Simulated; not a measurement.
Consider the ligand exchange at the Si–O bond: `CBO[SiH2][SiH3]` + H–F → `F[SiH2][SiH3]` + `CBO`.

Calculated with an electronic-structure code (gas phase, PBE0-D4/def2-TZVP geometries, no zero-point term in ΔE). CCSD(T)/CBS adds triple-zeta CCSD(T) − MP2 to the extrapolated MP2 energy (def2 sets, frozen cores). This one scheme is used for every species. DFT in def2-TZVPP. B3LYP here is the variant with VWN-RPA as its local correlation; programs differ in this. One conformer a species, not always the lowest.

```
             level  ΔE (kJ/mol)  difference from CCSD(T)/CBS
           BLYP-D4        -48.8                         -4.0
         r2SCAN-D4        -52.0                         -7.2
           PBE0-D4        -46.5                         -1.7
          B3LYP-D4        -47.8                         -3.0
           r2SCAN0        -52.1                         -7.3
RPA@PBE/def2-TZVPP        -47.9                         -3.1
       HF/def2-SVP        -59.2                        -14.4
SCS-MP2/def2-TZVPP        -48.3                         -3.5
SCS-MP2/def2-QZVPP        -47.9                         -3.1
      HF/CBS(def2)        -59.8                        -15.0
       CCSD(T)/CBS        -44.8                            0
```

Largest T1 diagnostic among the species: 0.013.

The D4 term adds +13.3 kJ/mol with B3LYP and +7.8 kJ/mol with PBE0; it sums over pairs of atoms, weighted by their polarisabilities, and B3LYP, whose exchange is more repulsive, gets the larger term. At CCSD(T), def2-SVP lies −9.3 kJ/mol from the extrapolated value and def2-TZVPP −1.2 kJ/mol. In def2-TZVPP, CCSD(T) changes the Hartree–Fock value by +13.2 kJ/mol (the triples alone add +2.1 kJ/mol) and MP2 changes it by +15.1 kJ/mol.

CCSD(T)/CBS has its own doubt, a few kJ/mol and more with outer-core shells, so smaller differences from it don't rank the levels.

Wall-clock times of runs on species here (2 to 14 atoms): CCSD(T)/def2-QZVPP single point, 0.75 s on 2 threads; CCSD(T)/def2-SVP single point (4 runs), 0.15 to 9 s each on 2 to 4 threads; MP2/def2-QZVPP single point (3 runs), 8.5 to 51 s each on 2 to 4 threads; PBE0-D4/def2-TZVP vibrational analysis (4 runs), 1.2 s to 4.1 min each on 2 to 4 threads. The processor was Arm Neoverse V1 (where recorded). Some hosts were shared, and the program was a development build.
